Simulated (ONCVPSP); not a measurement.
Cutoff test, Bk (Z = 97), ONCV

```json
{
  "Element": "berkelium",
  "Generator": "ONCVPSP 4.0.1",
  "Type": "optimised norm-conserving Vanderbilt (ONCV)",
  "Functional": "PBEsol",
  "Relativity": "scalar-relativistic",
  "Frozen core": "[Xe] 4f14 5d10",
  "Valence charge": "19",
  "Reference configuration": "5f9 6s2 6p6 6d1 7s1",
  "Partial waves": "6s+7s: rc 2.25 bohr, ncon 4, nbas 8, qcut 5.2 1/bohr, 2 projectors; 6p: rc 2.10 bohr, ncon 4, nbas 8, qcut 7.9 1/bohr, 2 projectors, debl 1.4 Ha; 6d: rc 4.00 bohr, ncon 4, nbas 8, qcut 3.5 1/bohr, 1 projector; 5f: rc 1.05 bohr, ncon 4, nbas 9, qcut 11.8 1/bohr, 2 projectors, debl 2.4 Ha",
  "Local potential": "polynomial inside 0.90 bohr (lpopt 5, dvloc0 -1 Ha)",
  "Core correction": "Teter function, fcfact 4.5, rcfact 1.15"
}
```

**Question.** For each optimised wave give the share of its norm inside rc, the residual kinetic energy above qcut (Ha) and the cutoffs (Ha) for errors of 10, 1, 0.1 and 0.01 mHa per electron.

**Answer.**

```json
{"wave": "6s", "norm inside rc": "0.970", "residual KE": "1.0e-05", "10 mHa": "6.7", "1 mHa": "9.7", "0.1 mHa": "11.6", "0.01 mHa": "14.7"}
{"wave": "7s", "norm inside rc": "0.072", "residual KE": "1.3e-05", "10 mHa": "3.0", "1 mHa": "9.0", "0.1 mHa": "11.5", "0.01 mHa": "14.8"}
{"wave": "6p", "norm inside rc": "0.790", "residual KE": "1.7e-08", "10 mHa": "12.7", "1 mHa": "17.3", "0.1 mHa": "21.1", "0.01 mHa": "24.1"}
{"wave": "p projector 2", "norm inside rc": "0.144", "residual KE": "1.2e-08", "10 mHa": "12.2", "1 mHa": "17.3", "0.1 mHa": "21.2", "0.01 mHa": "24.5"}
{"wave": "6d", "norm inside rc": "0.594", "residual KE": "2.1e-06", "10 mHa": "3.0", "1 mHa": "4.1", "0.1 mHa": "4.9", "0.01 mHa": "5.6"}
{"wave": "5f", "norm inside rc": "0.451", "residual KE": "8.3e-04", "10 mHa": "57.0", "1 mHa": "69.2", "0.1 mHa": "252.4", "0.01 mHa": "322.6"}
{"wave": "f projector 2", "norm inside rc": "0.131", "residual KE": "7.5e-04", "10 mHa": "56.3", "1 mHa": "68.5", "0.1 mHa": "104.1", "0.01 mHa": "217.0"}
```

The occupied waves need 69 Ha and 252 Ha for 1 and 0.1 mHa. Note: ghosts flagged at negative energy: s at -474.1 eV, p at -289.4 eV, d at -119.2 eV; GHOST(+) flagged for s at 89.3 eV. A true bound ghost makes a file unfit for plane-wave use. 2 of 4 tests not solved or not reliable.

The ONCVPSP run behind this needed 8 s of wall time on one thread (processor not recorded).
